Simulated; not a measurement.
Species: Pa+. Configuration: [Rn] 5f2 7s2.

Calculated with a radial shooting solver on a logarithmic mesh with Libxc functionals: Dirac Kohn-Sham, PBEsol, spin-unpolarised, spherical densities, finite nucleus; open shells fill j = l - 1/2 first; Fermi nuclear charge, rms radius 5.6995 fm.

Energy parts (eV):
| part | energy |
|---|---|
| total | -742312.47 |
| kinetic | 902547.92 |
| electron-nucleus | -1909294.70 |
| Hartree | 277002.46 |
| exchange-correlation | -12568.14 |

Orbitals (lengths in bohr, moments of r in powers of bohr):
| orbital | occ. | eigenvalue (eV) | <r> | <r^2> | <1/r> |
|---|---|---|---|---|---|
| 1s1/2 | 2 | -112599.7 | 0.01389 | 0.0002704 | 120.1 |
| 2s1/2 | 2 | -20949.73 | 0.05752 | 0.003990 | 30.29 |
| 2p1/2 | 2 | -20215.50 | 0.04661 | 0.002752 | 30.28 |
| 2p3/2 | 4 | -16592.42 | 0.05670 | 0.003918 | 22.50 |
| 3s1/2 | 2 | -5272.807 | 0.1497 | 0.02580 | 11.04 |
| 3p1/2 | 2 | -4934.412 | 0.1406 | 0.02318 | 10.95 |
| 3p3/2 | 4 | -4102.209 | 0.1588 | 0.02932 | 8.901 |
| 3d3/2 | 4 | -3556.102 | 0.1370 | 0.02203 | 8.805 |
| 3d5/2 | 6 | -3386.166 | 0.1424 | 0.02367 | 8.385 |
| 4s1/2 | 2 | -1337.787 | 0.3259 | 0.1201 | 4.730 |
| 4p1/2 | 2 | -1185.023 | 0.3243 | 0.1198 | 4.623 |
| 4p3/2 | 4 | -969.2129 | 0.3606 | 0.1477 | 3.915 |
| 4d3/2 | 4 | -723.0815 | 0.3579 | 0.1477 | 3.734 |
| 4d5/2 | 6 | -683.2530 | 0.3689 | 0.1567 | 3.587 |
| 4f5/2 | 6 | -359.9877 | 0.3597 | 0.1518 | 3.315 |
| 4f7/2 | 8 | -349.7206 | 0.3652 | 0.1564 | 3.260 |
| 5s1/2 | 2 | -299.7947 | 0.6830 | 0.5217 | 2.089 |
| 5p1/2 | 2 | -240.9041 | 0.7116 | 0.5688 | 1.978 |
| 5p3/2 | 4 | -190.5935 | 0.7912 | 0.7027 | 1.716 |
| 5d3/2 | 4 | -104.0886 | 0.8919 | 0.9041 | 1.491 |
| 5d5/2 | 6 | -96.6766 | 0.9206 | 0.9631 | 1.436 |
| 5f5/2 | 2 | -9.7169 | 1.540 | 2.960 | 0.8758 |
| 5f7/2 | 0 | -9.0007 | 1.589 | 3.165 | 0.8511 |
| 6s1/2 | 2 | -52.5826 | 1.511 | 2.550 | 0.8796 |
| 6p1/2 | 2 | -35.6871 | 1.690 | 3.207 | 0.7782 |
| 6p3/2 | 4 | -27.4183 | 1.920 | 4.147 | 0.6715 |
| 6d3/2 | 0 | -8.9929 | 2.870 | 9.513 | 0.4443 |
| 6d5/2 | 0 | -8.4056 | 2.998 | 10.37 | 0.4240 |
| 7s1/2 | 2 | -9.7591 | 3.754 | 15.72 | 0.3353 |
| 7p1/2 | 0 | -6.4407 | 4.516 | 22.82 | 0.2766 |
| 7p3/2 | 0 | -5.4394 | 5.049 | 28.51 | 0.2468 |

The highest occupied level is 5f5/2 at -9.717 eV. The electron density at the nucleus is 5.715e+06 e/bohr^3. Summed over all electrons, <r^2> = 85.08 bohr^2, which gives a Langevin (diamagnetic) susceptibility term of -67.4 x 10^-6 cm^3/mol. For comparison, the ionisation energy in NIST's Atomic Spectra Database is 11.9 eV (semi-empirical). In exact Kohn-Sham theory the highest level is minus the ionisation energy, but local and semilocal functionals leave it too shallow, through self-interaction and a potential that decays too fast; potentials with the right tail come closer.

Beside tabulated values, note that spin-unpolarised runs miss the spin-polarisation part of the exchange energy of open shells.

The calculation behind this took 0.32 s of wall time on one thread (processor not recorded).
